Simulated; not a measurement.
Isolated molecules relaxed with PBE0-D4/def2-TZVP; ΔE leaves out vibrations. CCSD(T)/CBS adds triple-zeta CCSD(T) − MP2 to the extrapolated MP2 energy (def2 sets, frozen cores). This one scheme is used for every species. DFT in def2-TZVPP. HSE06 is defined as in plane-wave codes. One conformer a species, not always the lowest.

Reaction (formal hydrolysis of a B–O bond): `CCOB(Cl)Cl` + H₂O → `OB(Cl)Cl` + ethanol

Is it downhill or uphill in electronic energy at CCSD(T)/CBS, and by how much? (An estimate is asked.)

Computed: Uphill: ΔE = +13.4 kJ/mol.

What do these levels give: B97M-V, BHLYP-D4, ωB97X-V, ωB97M-V, B2PLYP, PBE, r2SCANh, HSE06, CCSD(T)/def2-SVP, MP2/def2-TZVPP, SCS-MP2/def2-TZVPP, CCSD/CBS(def2)? (Estimate.)

The program gave: B97M-V 6.2, BHLYP-D4 9.6, ωB97X-V 7.4, ωB97M-V 7.8, B2PLYP 6.0, PBE 1.4, r2SCANh 4.8, HSE06 2.0, CCSD(T)/def2-SVP 4.2, MP2/def2-TZVPP 13.1, SCS-MP2/def2-TZVPP 10.2, CCSD/CBS(def2) 11.5 kJ/mol.

Largest T1 diagnostic among the species: 0.011.

At CCSD(T), def2-SVP lies −9.2 kJ/mol from the extrapolated value and def2-TZVPP −2.9 kJ/mol. The D4 term adds +8.5 kJ/mol with B3LYP and +5.1 kJ/mol with PBE0; it sums over pairs of atoms, weighted by their polarisabilities, and B3LYP, whose exchange is more repulsive, gets the larger term. In def2-TZVPP, CCSD(T) changes the Hartree–Fock value by +10.5 kJ/mol (the triples alone add +2.0 kJ/mol) and MP2 changes it by +13.1 kJ/mol.

B3LYP here is the variant with VWN-RPA as its local correlation; programs differ in this.

Wall times of runs on species here (3 to 11 atoms): CCSD(T)/def2-SVP single point (4 runs), 0.15 to 24 s each; B97M-V/def2-TZVPP single point (4 runs), 0.55 to 86 s each; wB97M-V/def2-TZVPP single point (4 runs), 0.55 to 67 s each; PBE0-D4/def2-TZVP vibrational analysis (3 runs), 0.8 to 63 s each. They ran on 2 threads of AMD EPYC 7R13 (where recorded). Some hosts were shared, and the program was a development build.
